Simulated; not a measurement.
Values are calculated unless marked as measured or tabulated.
Species: Cm59+. Configuration: [Kr] 4d1 (the NIST ground configuration).

Level of theory: Dirac Kohn-Sham, relativistic LDA (MacDonald-Vosko exchange, VWN5 correlation), spin-unpolarised, spherical densities, finite nucleus; open shells fill j = l - 1/2 first; Fermi nuclear charge, rms radius 5.8153 fm (a radial shooting solver on a logarithmic mesh with Libxc functionals).

Energy parts (eV):
total: -773952.17
kinetic: 982673.21
electron-nucleus: -1886181.65
Hartree: 137293.39
exchange-correlation: -7737.12

Orbitals (lengths in bohr, moments of r in powers of bohr):
| orbital | occ. | eigenvalue (eV) | <1/r> | <r^2> |
|---|---|---|---|---|
| 1s1/2 | 2 | -130741.9 | 131.6 | 0.0002344 |
| 2s1/2 | 2 | -27601.02 | 33.64 | 0.003416 |
| 2p1/2 | 2 | -26813.43 | 33.61 | 0.002329 |
| 2p3/2 | 4 | -22145.62 | 23.89 | 0.003479 |
| 3s1/2 | 2 | -9468.601 | 12.38 | 0.02156 |
| 3p1/2 | 2 | -9115.587 | 12.29 | 0.01920 |
| 3p3/2 | 4 | -7990.121 | 9.712 | 0.02477 |
| 3d3/2 | 4 | -7448.180 | 9.598 | 0.01833 |
| 3d5/2 | 6 | -7221.037 | 9.099 | 0.01978 |
| 4s1/2 | 2 | -4498.965 | 5.893 | 0.08482 |
| 4p1/2 | 2 | -4340.623 | 5.816 | 0.08213 |
| 4p3/2 | 4 | -3959.079 | 4.914 | 0.09874 |
| 4d3/2 | 1 | -3721.018 | 4.798 | 0.09048 |
| 4d5/2 | 0 | -3643.305 | 4.621 | 0.09488 |

The highest occupied level is 4d3/2 at -3721.0 eV. Summed over all electrons, <r^2> = 1.218 bohr^2, which gives a Langevin (diamagnetic) susceptibility term of -0.965 x 10^-6 cm^3/mol. The density falls to 0.001 e/bohr^3 at r = 0.77 bohr. For comparison, the ionisation energy in NIST's Atomic Spectra Database is 3758 eV (theoretical). In exact Kohn-Sham theory the highest level is minus the ionisation energy, but local and semilocal functionals leave it too shallow, through self-interaction and a potential that decays too fast; potentials with the right tail come closer.

Beside tabulated values, note that spin-unpolarised runs miss the spin-polarisation part of the exchange energy of open shells.

The run behind this took 0.1 s on one thread (processor not recorded).
